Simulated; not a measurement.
Consider the formal exchange of groups at a C–Si bond: `[AlH2][NH][SiH2]CCl` + `C=N` → `N=CCCl` + `[AlH2][NH][SiH3]`.

Computed with an electronic-structure code on PBE0-D4/def2-TZVP structures; ΔE is electronic, products minus reactants. CBS: MP2 limit from def2 TZ/QZ plus the TZ coupled-cluster correction, frozen cores. This one scheme is used for every species. DFT in def2-TZVPP. HSE06 is defined as in plane-wave codes. One conformer a species, not always the lowest. Close contacts that the SMILES don't draw, and that count in the energies: Cl···Al 2.61 Å in `[AlH2][NH][SiH2]CCl`.

`[AlH2][NH][SiH2]CCl`:

```xyz
12

Al   -0.179    0.207   -1.962
N     0.350   -1.068   -0.768
Si   -0.153   -0.932    0.851
C     0.125    0.880    1.391
Cl   -0.295    1.936   -0.014
H    -1.723    0.308   -2.302
H     0.944    0.779   -2.927
H     1.270   -1.463   -0.904
H    -1.611   -1.171    1.008
H     0.616   -1.792    1.791
H    -0.511    1.215    2.210
H     1.166    1.101    1.625
```

`C=N`:

Z-matrix (Å, degrees):
```
C
N 1 1.261
H 1 1.096 2 124.9
H 1 1.092 2 118.8 3 -180.0
H 2 1.021 1 111.0 3 -0.0
```

`N=CCCl`:

```xyz
8

N    -1.496    0.623    0.437
C    -0.244    0.561    0.523
C     0.708   -0.320   -0.231
Cl   -0.087   -1.400   -1.385
H    -1.837   -0.045   -0.260
H     0.262    1.224    1.233
H     1.273   -0.938    0.469
H     1.421    0.295   -0.786
```

`[AlH2][NH][SiH3]`:

Z-matrix (Å, degrees):
```
Si
N 1 1.727
H 1 1.490 2 112.2
H 1 1.485 2 107.4 3 -119.7
H 1 1.490 2 112.2 3 120.6
Al 2 1.782 1 129.3 3 119.7
H 2 1.012 1 114.6 3 -60.3
H 6 1.583 2 117.4 1 180.0
H 6 1.580 2 118.1 1 0.0
```

```json
{"level": "PBE-D4", "ΔE (kJ/mol)": "25.7"}
{"level": "HSE06-D4", "ΔE (kJ/mol)": "26.6"}
```

Problem. What does CCSD(T)/CBS give? (Best estimate.)

Solution. Computed: +27.6 kJ/mol. The listed levels differ from it by -1.9, -1.0 kJ/mol.

Largest T1 diagnostic among the species: 0.012.

At CCSD(T), def2-SVP lies −13.7 kJ/mol from the extrapolated value and def2-TZVPP −3.2 kJ/mol. Leaving LDA and LC-ωPBE aside and taking each functional with its dispersion term where it has one, the values, not all of them listed here, spread over 10.9 kJ/mol, from B2PLYP to ωB97M-V. The D4 term adds +10.5 kJ/mol with B3LYP and +5.8 kJ/mol with PBE0; it sums over pairs of atoms, weighted by their polarisabilities, and B3LYP, whose exchange is more repulsive, gets the larger term.

CCSD(T)/CBS has its own doubt, a few kJ/mol and more with outer-core shells, so smaller differences from it don't rank the levels.

B3LYP here is the variant with VWN-RPA as its local correlation; programs differ in this.

Wall-clock times of runs on species here (5 to 12 atoms): CCSD(T)/def2-SVP single point (4 runs), 0.6 to 3.5 s each; LC-wPBE/def2-TZVPP single point (3 runs), 2.4 to 2.8 s each; PBE0-D4/def2-TZVPP single point (4 runs), 0.8 to 3.1 s each; wB97M-V/def2-TZVPP single point (4 runs), 3.5 to 13 s each; PBE0-D4/def2-TZVP relaxation (4 runs), 8.5 to 34 s each; PBE0-D4/def2-TZVP vibrational analysis (4 runs), 11 s to 2.5 min each. They ran on 2 to 4 threads of Arm Neoverse V1 or Intel Xeon Platinum 8488C (where recorded). Some hosts were shared, and the program was a development build.
